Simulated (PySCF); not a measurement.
Isomers of C5H13FSi2.

All values: PBE0/pcSseg-1 (PySCF) at GFN2-xTB geometries, gas phase, one conformer each.

(1) Rank by the highest Hirshfeld charge on any atom, highest value first.
A. `[CH2:1]=[C:2]([F:3])[CH2:4][SiH2:5][CH2:6][CH2:7][SiH3:8]` with C1–C2–C4–Si5 -107°, C2–C4–Si5–C6 65°, C4–Si5–C6–C7 179°, Si5–C6–C7–Si8 -178°
B. `[CH3:1][Si@@H:2]1[CH2:3][C@@H:4]([F:5])[CH2:6][C@H:7]1[SiH3:8]` with C1–Si2–C3–C4 -107°, Si2–C3–C4–F5 -157°, C3–C4–C6–C7 52°, C4–C6–C7–Si8 -168°
C. `[CH3:1][C@@H:2]1[CH2:3][Si@@H:4]([CH2:5][SiH3:6])[C@H:7]1[F:8]` with C3–Si4–C5–Si6 157°, C1–C2–C3–Si4 -134°, C2–C3–Si4–C5 -100°, C3–Si4–C7–F8 -126°, C1–C2–C7–Si4 134°
D. `[CH3:1][SiH2:2][CH2:3][C@@H:4]1[CH2:5][CH2:6][Si@H:7]1[F:8]` with C1–Si2–C3–C4 58°, Si2–C3–C4–C5 177°, C3–C4–C5–C6 -138°, C4–C5–C6–Si7 13°, C5–C6–Si7–F8 -123°, C3–C4–Si7–C6 131°
E. `[CH3:1]/[C:2]([CH2:3][SiH3:4])=[C:5](/[SiH3:6])[CH2:7][F:8]` with C1–C2–C3–Si4 -79°, C2–C5–C7–F8 -166°

(2) Rank by LUMO energy, highest first.
A. `[CH3:1][SiH2:2][CH2:3][C@@H:4]1[CH2:5][CH2:6][Si@H:7]1[F:8]` with C1–Si2–C3–C4 58°, Si2–C3–C4–C5 177°, C3–C4–C5–C6 -138°, C4–C5–C6–Si7 13°, C5–C6–Si7–F8 -123°, C3–C4–Si7–C6 131°
B. `[CH3:1][Si@@H:2]1[CH2:3][C@@H:4]([F:5])[CH2:6][C@H:7]1[SiH3:8]` with C1–Si2–C3–C4 -107°, Si2–C3–C4–F5 -157°, C3–C4–C6–C7 52°, C4–C6–C7–Si8 -168°
C. `[CH3:1]/[C:2]([CH2:3][SiH3:4])=[C:5](/[SiH3:6])[CH2:7][F:8]` with C1–C2–C3–Si4 -79°, C2–C5–C7–F8 -166°
D. `[CH3:1][CH2:2][Si@@H:3]1[CH2:4][Si@H:5]([CH3:6])[C@@H:7]1[F:8]` with C1–C2–Si3–C4 46°, C2–Si3–C4–Si5 -108°, Si3–C4–Si5–C6 107°, C4–Si5–C7–F8 128°, C2–Si3–C7–Si5 110°

(3) Rank by the lowest Hirshfeld charge on any atom, highest value first.
A. `[CH2:1]=[C:2]([F:3])[CH2:4][SiH2:5][CH2:6][CH2:7][SiH3:8]` with C1–C2–C4–Si5 -107°, C2–C4–Si5–C6 65°, C4–Si5–C6–C7 179°, Si5–C6–C7–Si8 -178°
B. `[CH3:1][Si@@H:2]1[CH2:3][C@@H:4]([F:5])[CH2:6][C@H:7]1[SiH3:8]` with C1–Si2–C3–C4 -107°, Si2–C3–C4–F5 -157°, C3–C4–C6–C7 52°, C4–C6–C7–Si8 -168°
C. `[CH3:1][C@@H:2]1[CH2:3][Si@@H:4]([CH2:5][SiH3:6])[C@H:7]1[F:8]` with C3–Si4–C5–Si6 157°, C1–C2–C3–Si4 -134°, C2–C3–Si4–C5 -100°, C3–Si4–C7–F8 -126°, C1–C2–C7–Si4 134°
D. `[CH3:1]/[C:2]([CH2:3][SiH3:4])=[C:5](/[SiH3:6])[CH2:7][F:8]` with C1–C2–C3–Si4 -79°, C2–C5–C7–F8 -166°
E. `[CH3:1][CH2:2][Si@@H:3]1[CH2:4][Si@H:5]([CH3:6])[C@@H:7]1[F:8]` with C1–C2–Si3–C4 46°, C2–Si3–C4–Si5 -108°, Si3–C4–Si5–C6 107°, C4–Si5–C7–F8 128°, C2–Si3–C7–Si5 110°

Answers

(1) D (+0.445 e), B (+0.379 e), C (+0.361 e), A (+0.346 e), E (+0.319 e).

(2) B (0.59 eV), A (0.45 eV), D (0.18 eV), C (-0.36 eV).

(3) D (-0.152 e), A (-0.163 e), B (-0.212 e), C (-0.242 e), E (-0.261 e).

All values together:

| SMILES | μ (D) | HOMO (eV) | LUMO (eV) | lowest IAO charge (e) | highest IAO charge (e) | lowest Hirshfeld charge (e) | highest Hirshfeld charge (e) |
| --- | --- | --- | --- | --- | --- | --- | --- |
| F[C@@H]1[SiH2]CC[C@H]1C[SiH3] | 2.48 | -7.88 | 0.53 | -0.544 (C) | +0.731 (Si) | -0.161 (C) | +0.341 (Si) |
| CC[SiH2]C/C=C(/F)[SiH3] | 1.72 | -6.92 | -0.31 | -0.532 (C) | +0.762 (Si) | -0.156 (C) | +0.347 (Si) |
| C=C(F)C[SiH2]CC[SiH3] | 1.53 | -7.10 | 0.35 | -0.559 (C) | +0.769 (Si) | -0.163 (C) | +0.346 (Si) |
| C[C@@H]1C[Si@@H](C[SiH3])[C@H]1F | 1.84 | -7.49 | 0.43 | -0.819 (C) | +0.864 (Si) | -0.242 (C) | +0.361 (Si) |
| C/C(C[SiH3])=C(/[SiH3])CF | 2.54 | -6.87 | -0.36 | -0.529 (C) | +0.607 (Si) | -0.152 (C) | +0.319 (Si) |
| C[SiH2]C[C@@H]1CC[Si@H]1F | 1.69 | -7.81 | 0.45 | -0.717 (C) | +1.177 (Si) | -0.212 (C/F) | +0.445 (Si) |
| CC[Si@@H]1C[Si@H](C)[C@@H]1F | 1.54 | -7.19 | 0.18 | -0.839 (C) | +0.893 (Si) | -0.261 (C) | +0.367 (Si) |
| C[Si@@H]1C[C@@H](F)C[C@H]1[SiH3] | 2.07 | -8.06 | 0.59 | -0.718 (C) | +0.903 (Si) | -0.212 (C) | +0.379 (Si) |

Conformers: `[F:1][C@@H:2]1[SiH2:3][CH2:4][CH2:5][C@H:6]1[CH2:7][SiH3:8]` with C5–C6–C7–Si8 -179°, F1–C2–Si3–C4 -130°, C2–Si3–C4–C5 -16°, Si3–C4–C5–C6 40°, C4–C5–C6–C7 -175°; `[CH3:1][CH2:2][SiH2:3][CH2:4]/[CH:5]=[C:6](/[F:7])[SiH3:8]` with C1–C2–Si3–C4 178°, C2–Si3–C4–C5 -61°, Si3–C4–C5–C6 108°; `[CH2:1]=[C:2]([F:3])[CH2:4][SiH2:5][CH2:6][CH2:7][SiH3:8]` with C1–C2–C4–Si5 -107°, C2–C4–Si5–C6 65°, C4–Si5–C6–C7 179°, Si5–C6–C7–Si8 -178°; `[CH3:1][C@@H:2]1[CH2:3][Si@@H:4]([CH2:5][SiH3:6])[C@H:7]1[F:8]` with C3–Si4–C5–Si6 157°, C1–C2–C3–Si4 -134°, C2–C3–Si4–C5 -100°, C3–Si4–C7–F8 -126°, C1–C2–C7–Si4 134°; `[CH3:1]/[C:2]([CH2:3][SiH3:4])=[C:5](/[SiH3:6])[CH2:7][F:8]` with C1–C2–C3–Si4 -79°, C2–C5–C7–F8 -166°; `[CH3:1][SiH2:2][CH2:3][C@@H:4]1[CH2:5][CH2:6][Si@H:7]1[F:8]` with C1–Si2–C3–C4 58°, Si2–C3–C4–C5 177°, C3–C4–C5–C6 -138°, C4–C5–C6–Si7 13°, C5–C6–Si7–F8 -123°, C3–C4–Si7–C6 131°; `[CH3:1][CH2:2][Si@@H:3]1[CH2:4][Si@H:5]([CH3:6])[C@@H:7]1[F:8]` with C1–C2–Si3–C4 46°, C2–Si3–C4–Si5 -108°, Si3–C4–Si5–C6 107°, C4–Si5–C7–F8 128°, C2–Si3–C7–Si5 110°; `[CH3:1][Si@@H:2]1[CH2:3][C@@H:4]([F:5])[CH2:6][C@H:7]1[SiH3:8]` with C1–Si2–C3–C4 -107°, Si2–C3–C4–F5 -157°, C3–C4–C6–C7 52°, C4–C6–C7–Si8 -168°.

Run times: 8 timed runs behind this (PBE0/pcSseg-1 NMR shielding; inputs of 21 atoms) took 39 to 96 s of wall time each (median 72 s), on one thread of various Arm Neoverse processors. The hosts were shared with other jobs, which can slow a run.
